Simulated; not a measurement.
Calculated with an electronic-structure code (gas phase, PBE0-D4/def2-TZVP geometries, no zero-point term in ΔE). CBS: MP2 limit from def2 TZ/QZ plus the TZ coupled-cluster correction, frozen cores. DFT in def2-TZVPP. B3LYP here is the variant with VWN-RPA as its local correlation; programs differ in this. def2 core potentials past Kr. For Br, In outer-core shells are correlated without core-valence functions, which leaves a few kJ/mol of doubt a bond. Scalar relativity is left out up to krypton. One conformer a species, not always the lowest.

Consider the redistribution: `CCOB(F)Cl` + `[CH3][InH][Br]` → `FB(Cl)Br` + `CC[O][InH][CH3]`.

CCSD(T)/CBS gives +186.0 kJ/mol.

**Question.** Another level gave +192.1 kJ/mol. Which?
A. SCS-MP2/def2-TZVPP
B. BLYP/def2-TZVPP
C. B3LYP-D4/def2-TZVPP
D. PBE-QIDH/def2-TZVPP

**Answer.** C. B3LYP-D4 192.1, BLYP 182.4, SCS-MP2/def2-TZVPP 186.9, PBE-QIDH 197.1 kJ/mol.

Largest T1 diagnostic among the species: 0.015.

From PBE to PBE0 (25 % exact exchange), in def2-TZVPP and without D4, ΔE moves by +16.1 kJ/mol. In def2-TZVPP, CCSD(T) changes the Hartree–Fock value by −44.7 kJ/mol (the triples alone add −6.9 kJ/mol) and MP2 changes it by −47.0 kJ/mol.

CCSD(T)/CBS has its own doubt, a few kJ/mol and more with outer-core shells, so smaller differences from it don't rank the levels.

Wall times of runs on species here: PBE0-D4/def2-TZVP vibrational analysis (4 runs), 73 s to 2.6 min each. They ran on 2 to 4 threads of AMD EPYC 7B13 or AMD EPYC 7R13 (where recorded), plus one NVIDIA H100 GPU for one of the runs. Some shared hosts and GPUs; development build.
